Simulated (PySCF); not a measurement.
Species: C6H9ClOSi2.
SMILES with atom numbers: `[CH3:1][C:2](=[O:3])[C:4]#[C:5][C@@H:6]1[SiH2:7][C@H:8]1[SiH2:9][Cl:10]`

NICS is the negative of the GIAO shielding at a point without a nucleus: at the ring centre (0) and 1 Å above and below it (1); zz is the component along the ring normal. Level: GIAO PBE0/pcSseg-1 (PySCF, non-relativistic, gas phase) on the GFN2-xTB geometry, one conformer.

Ring bond lengths (Å), with Mayer bond orders in brackets: C6–Si7 1.916 (0.81), Si7–C8 1.888 (0.92), C8–C6 1.553 (0.85).

Q: What do the NICS probes read (ppm)?

A: 
| ring | type | NICS(0) | NICS(1), two faces | NICS(1)zz, two faces | rms pucker (Å) | centre to ring atoms, mean (Å) |
| --- | --- | --- | --- | --- | --- | --- |
| C6–Si7–C8 | 3-membered ring with Si; formal bonds all single | -29.7 | -9.5 / -7.6 | -21.4 / -16.4 | 0.00 | 1.03 |

Q: What do they say, and how far can they be read as aromaticity?

A: 
- C6–Si7–C8: mean NICS(1)zz -18.9 ppm, shielded. C6, Si7, C8 have four or more neighbours, so the value isn't read as a sign of a π ring current. The two faces differ by 5.0 ppm, so no symmetry operation interchanges them. NICS(0) lies 21 ppm below the mean NICS(1).

Q: At the first NICS(1) probe listed for ring C6–Si7–C8, 1 Å off the ring, how large is the induced field along the normal in 14.1 T applied along it?

A: NICSzz × B0 = -21.4 ppm × 14.1 T = -302 μT, against the applied field.

Q: What are the shieldings of the ring atoms and their hydrogens in the same run (means over atoms taken as equivalent)?

A: 
```csv
atoms,environment,σ isotropic (ppm),"principal values of the symmetric part, first atom (ppm)"
C6,sp3 carbon bound to silicon,185.4,"160.4, 174.6, 221.3"
Si7,SiH2 silicon,475.6,"370.7, 394.3, 661.7"
C8,sp3 carbon bound to silicon,177.4,"148.8, 176.2, 207.2"
H on C6,methine hydrogen,29.85,"21.9, 30.0, 37.7"
H on Si7,Si–H hydrogen,28.59,"23.2, 26.3, 36.2"
H on Si7,Si–H hydrogen,28.48,"22.7, 27.3, 35.5"
H on C8,methine hydrogen,31.19,"25.3, 28.2, 40.1"
```

Conformer computed: `[CH3:1][C:2](=[O:3])[C:4]#[C:5][C@@H:6]1[SiH2:7][C@H:8]1[SiH2:9][Cl:10]`: Si7–C8–Si9–Cl10 32°.

The PBE0/pcSseg-1 NMR shielding run behind this (19 atoms in its input) took 1.7 min of wall time on one thread of Arm Neoverse N1, with a peak memory of 1.1 GiB. The host was shared, so the time is rough.
